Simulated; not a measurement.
`[CH3][Sn-]1[O]C=CC=[O+]1`, charge 0, multiplicity 1.

(1) Give a relaxed structure at PBE0-D4/def2-TZVP (the Gaussian-basis code of the program). (An estimate is asked.)

Answers

(1) The calculation gave: 
Cartesian coordinates in Å:
```
C 1.303 -1.798 -0.172
Sn -0.063 -1.099 -1.731
O -1.589 -0.701 -0.210
C -1.609 0.281 0.577
C -0.786 1.405 0.575
C 0.194 1.680 -0.376
O 0.560 0.965 -1.347
H 1.263 -1.148 0.704
H 2.329 -1.813 -0.552
H 1.039 -2.815 0.131
H -2.387 0.245 1.351
H -0.962 2.152 1.337
H 0.708 2.646 -0.286
```
Point group Cs.
This is one stationary point; other conformers may exist.

Wall time of a run on this molecule: PBE0-D4/def2-TZVP vibrational analysis, 6.7 min. It ran on 4 threads of Arm Neoverse V2. Shared host; development build.
